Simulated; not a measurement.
A set of 12 reactions (substitution), with CCSD(T)/CBS values in kJ/mol:

```json
{"reaction": "`C[S][GeH2][CH3]` + `C=C(F)S` → `C=C(F)SC` + `[CH3][GeH2][SH]`", "ΔE": "-17.8"}
{"reaction": "`C=C(C)C(CC)CC` + `OB(O)[TeH]` → `CC[Te]B(O)O` + `C=C(C)CCC`", "ΔE": "-7.6"}
{"reaction": "`COC(F)F` + `COB(O)Br` → `COB(Br)OC` + `OC(F)F`", "ΔE": "-0.6"}
{"reaction": "`CO[SiH](N)N` + `CSCO` → `COCSC` + `N[SiH](N)O`", "ΔE": "-16.0"}
{"reaction": "`C=[C]([AlH2])S` + CH₃SH → `C=[C]([AlH2])SC` + H₂S", "ΔE": "-6.4"}
{"reaction": "`C=CCO` + `N=C=O` → `O=C=NCO` + `C=C`", "ΔE": "24.1"}
{"reaction": "`C[SiH](F)[GeH3]` + `C[S][Zn][SH]` → `C[S][Zn][S]C` + `F[SiH2][GeH3]`", "ΔE": "77.5"}
{"reaction": "`C=[C]([SiH3])[GeH3]` + H₂Te → `C=[C]([GeH3])[TeH]` + SiH₄", "ΔE": "24.6"}
{"reaction": "`C#C[SiH2][AlH][Cl]` + H–F → `C#CF` + `[SiH3][AlH][Cl]`", "ΔE": "182.6"}
{"reaction": "`C=C([SiH3])CC` + HCl → `C=C(Cl)CC` + SiH₄", "ΔE": "42.1"}
{"reaction": "`BC[CH2][ZnH]` + `O[SiH3]` → `BCO[SiH3]` + `[CH3][ZnH]`", "ΔE": "36.2"}
{"reaction": "`F/C=C(\\F)C(F)F` + HI → `F/C=C(/F)I` + `FCF`", "ΔE": "30.1"}
```

Program: an electronic-structure code. Geometries: PBE0-D4/def2-TZVP. ΔE: electronic, gas phase. CBS: MP2 limit from def2 TZ/QZ plus the TZ coupled-cluster correction, frozen cores. This one scheme is used for every species. Double bonds are as drawn, so ΔE can hold a change between cis and trans. Functionals use def2-TZVPP. B3LYP here is the variant with VWN-RPA as its local correlation; programs differ in this. Elements past krypton have def2 core potentials. For Br, Ge, I, Te outer-core shells are correlated without core-valence functions, which leaves a few kJ/mol of doubt a bond. Scalar relativity is left out up to krypton. Each species was taken in one conformer, which may not be the lowest.

Question: Give the mean, mean absolute and largest difference (level minus CCSD(T)/CBS, kJ/mol) for: PBE-D4, ωB97X-V, B2PLYP, r2SCAN, B3LYP, HF/def2-TZVPP, MP2/def2-TZVPP, SCS-MP2/def2-TZVPP, CCSD/def2-TZVPP, HF/def2-QZVPP, MP2/def2-QZVPP, SCS-MP2/def2-QZVPP, HF/CBS(def2), MP2/CBS(def2). (Estimate.)

Answer: Computed: 
```tsv
level	mean	mean absolute	largest
PBE-D4	-4.0	4.4	-27.5
ωB97X-V	-1.7	5.6	-24.5
B2PLYP	-2.8	4.0	-14.7
r2SCAN	-1.9	4.4	-20.9
B3LYP	-4.4	7.2	-27.1
HF/def2-TZVPP	-0.9	8.9	-21.1
MP2/def2-TZVPP	-0.2	2.5	6.1
SCS-MP2/def2-TZVPP	-1.5	1.9	-3.6
CCSD/def2-TZVPP	0.6	3.2	-9.5
HF/def2-QZVPP	-0.9	8.9	-20.9
MP2/def2-QZVPP	-0.1	2.8	10.5
SCS-MP2/def2-QZVPP	-1.3	1.9	-4.7
HF/CBS(def2)	-0.9	8.9	-20.9
MP2/CBS(def2)	-0.1	3.5	13.6
```

The largest T1 diagnostic in the set is 0.018, for `N=C=O` (customary mark 0.02).

CCSD(T)/CBS is a level of theory with its own doubt, and the functionals carry their triple-zeta basis error, so these figures describe this set and don't rank the functionals.

Wall-clock times of runs on species here (2 to 24 atoms): PBE-D4/def2-TZVPP single point (47 runs), 0.2 to 14 s each on 2 to 4 threads, plus one NVIDIA H100 GPU for 6 of the runs; wB97X-V/def2-TZVPP single point (47 runs), 0.4 to 15 s each on 2 to 4 threads, plus one NVIDIA H100 GPU for 6 of the runs; PBE0-D4/def2-TZVP relaxation (47 runs), 0.6 s to 2.3 min each on 2 to 4 threads, plus one NVIDIA H100 GPU for 7 of the runs; PBE0-D4/def2-TZVP vibrational analysis (40 runs), 1.2 s to 3.4 min each on 2 to 4 threads, plus one NVIDIA H100 GPU for 3 of the runs. They ran on various AMD EPYC, Arm Neoverse and Intel Xeon processors (where recorded). Some hosts and some GPUs were shared with other jobs. The program was a development build.
